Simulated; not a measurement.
Cost against result

The pair of Li⁺ (SMILES [Li+], atom 1) and C2H6S (SMILES CSC, atoms 2–10), both closed shells, in one local arrangement (a lower one may exist), relaxed at PBE0-D4/def2-TZVP:

Li1  (0.099, 0.152, -2.801)
C2  (1.387, -0.075, 0.337)
S3  (-0.007, -0.685, -0.628)
C4  (-1.408, 0.039, 0.244)
H5  (1.415, 1.014, 0.360)
H6  (2.298, -0.464, -0.117)
H7  (1.306, -0.471, 1.349)
H8  (-1.348, 1.126, 0.269)
H9  (-2.315, -0.276, -0.271)
H10  (-1.427, -0.361, 1.257)
(Å)

Interaction energies are counterpoise-corrected; the time is that of the whole pair.

Computed with an electronic-structure code (basis: as named in each row); correlated methods freeze the cores. The outer core shell of Li, Na, Mg and K is correlated. B3LYP uses VWN-RPA correlation. Extrapolation: Hartree–Fock as exp(−7.88 √X), correlation as X^−2.97.

Times are rough, for one single point on 4 threads of a shared host (Intel Xeon Platinum 8559C).

The estimate by CCSD(T) at an estimated basis limit (MP2 extrapolated from triple and quadruple zeta, plus CCSD(T) − MP2 in triple zeta) is -1.404 eV.

```tsv
method	basis	time (s)	interaction energy (eV)	method less estimate
HF	STO-3G	under 1	-1.784	-0.380
PBE-D4	STO-3G	under 1	-1.979	-0.575
SPW92	def2-SVP	under 1	-1.513	-0.110
PBE-D4	def2-SVP	under 1	-1.470	-0.066
PBE0-D4	def2-SVP	under 1	-1.460	-0.057
B3LYP-D4	6-31G	under 1	-1.395	0.009
CCSD(T)	def2-SVP	1	-1.289	0.115
PBE-D4	def2-TZVPPD	2	-1.490	-0.087
revPBE-D4	def2-TZVPPD	2	-1.453	-0.049
wB97M-V	def2-SVP	2	-1.412	-0.008
BLYP-D4	def2-TZVPPD	2	-1.478	-0.074
PBE0-D4	def2-TZVPPD	2	-1.494	-0.090
B3LYP-D4	def2-TZVPPD	2	-1.491	-0.087
HSE06-D4	def2-TZVPPD	2	-1.494	-0.090
r2SCAN-D4	def2-TZVPPD	2	-1.396	0.008
B2PLYP	def2-TZVPPD	4	-1.441	-0.038
wB97X-V	def2-TZVPPD	5	-1.454	-0.050
wB97M-V	def2-TZVPPD	5	-1.432	-0.028
B97M-V	def2-TZVPPD	6	-1.402	0.002
MP2	def2-QZVPPD	16	-1.392	0.012
CCSD(T)	def2-TZVPPD	43	-1.360	0.044
```

The T1 diagnostic stays at or below 0.010.
